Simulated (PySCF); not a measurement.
# Two-component Hartree-Fock for Th⁶⁰⁺ (thorium, charge +60)

Start: [Ar] 3d10 4s2. Calculated with PySCF 2.14 in an uncontracted even-tempered set (18 s from 4.5 bohr⁻², ratio 2.6; 15 p from 5.9 bohr⁻², ratio 2.6; 10 d from 5.9 bohr⁻², ratio 2.6; 6 f from 6.1 bohr⁻², ratio 2.8): generalised Hartree-Fock with the X2C-1e Hamiltonian and a Gaussian nucleus; spin-orbit coupling (SO) screened by Boettger's factors.

| spinor shell | electrons | ε, screened SO (eV) | weight of nominal j (screened SO) | rms radius, screened SO (bohr) |
| --- | --- | --- | --- | --- |
| 1s1/2 | 2 | -113933.2 | 1.000 | 0.0158 |
| 2s1/2 | 2 | -24204.7 | 1.000 | 0.0638 |
| 2p1/2 | 2 | -23445.6 | 1.000 | 0.0535 |
| 2p3/2 | 4 | -19993.9 | 1.000 | 0.0628 |
| 3s1/2 | 2 | -8635.8 | 1.000 | 0.160 |
| 3p1/2 | 2 | -8299.8 | 1.000 | 0.152 |
| 3p3/2 | 4 | -7463.3 | 1.000 | 0.169 |
| 3d3/2 | 4 | -6957.7 | 1.000 | 0.146 |
| 3d5/2 | 6 | -6784.1 | 1.000 | 0.150 |
| 4s1/2 | 2 | -4227.2 | 1.000 | 0.318 |

```csv
quantity,screened SO
E (hartree),-23465.75276
M_J,0
⟨J²⟩,0.000
⟨L²⟩,0.152
⟨S²⟩,0.152
```

Breit and QED terms are absent; they matter most for the inner s and p1/2 levels.

Densities and radii are taken from the X2C orbitals without a picture-change correction, which distorts them close to the nucleus.

The PySCF run behind this needed 17 s on one thread of Arm Neoverse V1. The host was shared with other jobs. Work shared with other runs, such as the integrals, isn't counted.
